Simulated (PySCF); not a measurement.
Dipole moment (D) of eight silicon and germanium compounds: PBE beside B3LYP, computed with PySCF for isolated molecules in the bases named; differences from unrounded values. The eight are the first of their class met in an unordered collection, after screening for sound electronic states; none was chosen by its value, except that the dipole had to exceed 0.05 D. Each molecule has one DFT geometry for both levels.

```csv
molecule,basis,B3LYP,PBE,difference
"C3H6OSi, SMILES O=C1CC[SiH2]1",def2-TZVP,2.83,2.63,-0.21
"CH8FNSi2, SMILES FC[SiH2][SiH2]N",def2-TZVP,2.04,1.95,-0.09
"C3H6OSi, SMILES C(=C)C([SiH3])=O",def2-TZVP,2.45,2.31,-0.14
"ClGeH₅OSi, SMILES [O]([SiH2]Cl)[GeH3]",def2-TZVP,1.31,1.30,-0.01
"Ge(F)(Br)(OH)2 (BrFGeH2O2), SMILES [OH][Ge]([OH])([F])[Br]",def2-TZVP,1.75,1.74,-0.01
"1,3-disilinane (C4H12Si2), SMILES C1C[SiH2]C[SiH2]C1",def2-TZVP,0.96,1.02,0.06
"C4H12Si2, SMILES CC[C@@H]1C[SiH2][SiH2]1",def2-TZVP,0.68,0.85,0.17
"C2H5FN2Si, SMILES N1[C@H](F)[Si@@H](C=1)N",def2-TZVP,3.33,3.09,-0.24
```

PBE lies below B3LYP in 6 and above it in 2 of the eight; the mean signed difference is -0.06 and the largest -0.24 D.
